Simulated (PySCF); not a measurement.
Isomers of C5H11OP. Theory: PySCF, TDDFT CAM-B3LYP/def2-SVPD, vertical, gas phase, core orbitals frozen in the response. Geometries: GFN2-xTB; one conformer of each isolated species. Triplets are in the Tamm–Dancoff approximation. 'Strongest' means the level of largest summed f among the lowest 8 singlets; it needn't be the same kind of state in each.

Question: Rank by computed lowest singlet excitation energy, lowest first.
A. `CCP1(=O)CCC1`
B. `OCPC1CCC1`
C. `CC(C)P1(=O)CC1`
D. `CCCPC(C)=O`

Answer: D (4.05 eV), B (6.17 eV), C (6.51 eV), A (7.25 eV).

```
        SMILES  S1 (eV)  α (au)  HOMO (eV)  first f ≥ 0.01 (nm)  strongest (eV)  S1 mainly
    CCCPC(C)=O     4.05    90.1      -8.15                  210            6.99  H→L (74%)
     OCPC1CCC1     6.17    88.4      -8.17                  201            6.17  H→L (82%)
CC(C)P1(=O)CC1     6.51    83.4      -8.37                  190            7.34  H→L (46%)
  CCP1(=O)CCC1     7.25    82.2      -8.85                  171            7.93  H→L (65%)
```

H and L stand for HOMO and LUMO.

Time and hardware: 4 timed runs behind this (TDDFT CAM-B3LYP/def2-SVPD; inputs of 18 atoms) needed 58 s to 2.1 min of wall time each, on one thread of Arm Neoverse V1 (where recorded). Some hosts were shared with other jobs, which can slow a run.
